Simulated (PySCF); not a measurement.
PySCF was given this input:
```python
from pyscf import gto, scf, dft

mol = gto.M(
    atom='''
As    0.00400000   -0.00260000    0.65880000
H    -0.72090000   -0.97200000   -0.22550000
H    -0.48990000    1.11570000   -0.20830000
H     1.20680000   -0.14110000   -0.22500000
''',
    basis='def2-svpd',
    spin=2,
    verbose=4,
)

mf = dft.UKS(mol)
mf.xc = 'b3lyp5'
mf.kernel()
```

### Question
What does this run give for the dipole moment, total energy, Mulliken (on the basis functions themselves) charges in atom order, number of basis functions, HOMO energy?

### Answer

| Property | Result |
|---|---|
| dipole moment | 0.04 D |
| total energy | -2237.062416 Ha |
| Mulliken (on the basis functions themselves) charges in atom order | As1 0.02, H2 0.00, H3 -0.01, H4 -0.01 |
| number of basis functions | 62 |
| HOMO energy | -2.01 eV |

These values belong to the state on which the SCF converged, which isn't shown to be the lowest.
